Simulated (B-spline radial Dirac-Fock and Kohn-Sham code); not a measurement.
**X-ray lines that fill the 2s vacancy in Th⁵⁺**

System: thorium as Th⁵⁺ in the configuration [Xe] 4f14 5d10 6s2 6p5.

The computed values come from a radial finite-basis atomic code: one-electron (LDA, Dirac) transition rates at Dirac-Fock energies.

```csv
line,multipole,energy (eV),rate (s⁻¹),share (%)
L1-L2,E1,785.0,4.26e+11,0.0128
L1-L3,E1,4177.6,1.63e+14,4.88
L1-M2,E1,15640.1,1.15e+15,34.5
L1-M3,E1,16424.2,1.06e+15,31.8
L1-M4,E2,16984.8,5.10e+13,1.53
L1-M5,E2,17143.5,7.60e+13,2.28
L1-N2,E1,19300.6,3.08e+14,9.22
L1-N3,E1,19504.5,3.21e+14,9.62
L1-N4,E2,19759.3,8.30e+12,0.249
L1-N5,E2,19796.9,1.33e+13,0.399
L1-O2,E1,20243.2,7.35e+13,2.20
L1-O3,E1,–,7.79e+13,2.34
L1-O4,E2,20385.0,1.48e+12,0.0443
L1-O5,E2,20391.9,2.40e+12,0.0720
L1-P2,E1,20458.0,1.27e+13,0.382
L1-P3,E1,20467.5,1.37e+13,0.410
```

The listed lines hold 100.0 % of the radiative rate. A dash stands for an energy that rests on an unreliable hole state. The radiative width is 2.20 eV in the length form and 2.21 eV in the velocity form; the two differ because the transition energies are not eigenvalue differences of the potential that gave the orbitals.
